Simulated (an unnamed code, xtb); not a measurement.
# Loss of H2: CH6GeO → CH4GeO + H2

Species: CH6GeO `C[O][GeH3]`, singlet; CH4GeO `C[O][GeH]`, singlet; H2 (hydrogen), singlet. 

Shapes, held fixed at every level: PBE0-D4/def2-TZVP. Flexible molecules stand in one conformer, not always the lowest. Programs: unnamed code, xtb 6.7.1. The zero-point and thermal change to 298 K, harmonic and unscaled (PBE0-D4/def2-TZVP), is -11.5 kJ/mol.

(1) Estimate ΔH(298 K) of this reaction.

Results:

(1) The highest level, CCSD(T)/def2-TZVPP, gives ΔH(298 K) = +111.1 kJ/mol; the levels span +94.9 to +162.0. The column of differences is taken from that level and isn't an error. No measured value is set beside it here. Relativity is left out for Ge. Outer-core shells of Ge are correlated in most correlated rows, in sets that cover them unevenly. Core time is wall time times threads, on shared x86 and Arm servers, and rough.

```json
{"level": "GFN1-xTB", "kind": "semi-empirical", "ΔH(298 K) (kJ/mol)": "+162.0", "less CCSD(T)/def2-TZVPP": "+50.9", "core time (sum over the molecules)": "–"}
{"level": "HF/def2-TZVPP", "kind": "Hartree–Fock", "ΔH(298 K) (kJ/mol)": "+115.8", "less CCSD(T)/def2-TZVPP": "+4.7", "core time (sum over the molecules)": "–"}
{"level": "SPW92/def2-TZVPP", "kind": "LDA", "ΔH(298 K) (kJ/mol)": "+120.8", "less CCSD(T)/def2-TZVPP": "+9.7", "core time (sum over the molecules)": "3.7 s"}
{"level": "r2SCAN-D4/def2-TZVPP", "kind": "meta-GGA", "ΔH(298 K) (kJ/mol)": "+108.0", "less CCSD(T)/def2-TZVPP": "-3.1", "core time (sum over the molecules)": "14 s"}
{"level": "wB97M-V/def2-TZVPP", "kind": "range-separated hybrid", "ΔH(298 K) (kJ/mol)": "+96.2", "less CCSD(T)/def2-TZVPP": "-14.9", "core time (sum over the molecules)": "31 s"}
{"level": "B2PLYP/def2-TZVPP", "kind": "double hybrid", "ΔH(298 K) (kJ/mol)": "+94.9", "less CCSD(T)/def2-TZVPP": "-16.2", "core time (sum over the molecules)": "14 s"}
{"level": "CCSD(T)/def2-SVP", "kind": "coupled cluster or CI", "ΔH(298 K) (kJ/mol)": "+109.7", "less CCSD(T)/def2-TZVPP": "-1.4", "core time (sum over the molecules)": "11 s"}
{"level": "CCSD/def2-TZVPP", "kind": "coupled cluster or CI", "ΔH(298 K) (kJ/mol)": "+114.4", "less CCSD(T)/def2-TZVPP": "+3.3", "core time (sum over the molecules)": "–"}
{"level": "CCSD(T)/def2-TZVPP", "kind": "coupled cluster or CI", "ΔH(298 K) (kJ/mol)": "+111.1", "less CCSD(T)/def2-TZVPP": "0.0", "core time (sum over the molecules)": "2.5 min"}
```

Cost: 35 timed runs behind this, on 1 to 2 threads of various Arm Neoverse and Intel Xeon processors (where recorded). For example: CCSD(T)/def2-SVP single point in the unnamed code (3 runs, 2 to 9 atoms), 0.1 to 2.9 s each on 2 threads; wB97M-V/def2-TZVPP single point in the unnamed code (3 runs, 2 to 9 atoms), 0.15 to 9 s each on 2 threads; PBE0-D4/def2-TZVP vibrational analysis in the unnamed code (3 runs, 2 to 9 atoms), 0.15 to 74 s each on 2 threads. Each time covers all that its run computed. Some hosts were shared with other jobs. The unnamed code was a development build.
